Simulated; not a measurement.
Input:

```yaml
crystal:
  periodic: [false, false, false]
  atoms:
    - { symbol: Ge, position_ang: [0.0, 0.0, 0.0] }
    - { symbol: H, position_ang: [0.0, 0.0, 1.9] }
    - { symbol: Cl, position_ang: [2.0935, 0.0, -0.7393] }
    - { symbol: H, position_ang: [-0.73, 1.2648, -0.5162] }
    - { symbol: H, position_ang: [-0.73, -1.2648, -0.5162] }
    - { symbol: O, position_ang: [1.0856, 1.6372, 0.6527] }
    - { symbol: H, position_ang: [1.8625, 1.3234, 1.2167] }
    - { symbol: H, position_ang: [0.5492, 0.8282, 1.8011] }
basis:
  gaussian: { orbitals: def2-SVP }
hamiltonian:
  xc: hf
relax:
  f_tol: 0.15
  max_steps: 25
  restrain:
    - { distance: [0, 5], at: 1.77, k: 30.0 }
    - { distance: [7, 1], at: 0.66, k: 30.0 }
    - { distance: [0, 1], at: 2.75, k: 30.0 }
    - { distance: [7, 5], at: 2.21, k: 30.0 }
```

Launched with:

```bash
$ dft run input.yaml --threads 1 --pin off --max-ram 2048MiB --backend cpu --events-out ev --progress --plain --runs-dir out
```

Hardware: 1 thread of Intel(R) Xeon(R) Platinum 8259CL CPU @ 2.50GHz (Skylake/Cascade Lake), on a shared host.

Roughly how long does this run take, and how much memory?

49 s, with a peak of 0.19 GiB, for 19 ionic steps.
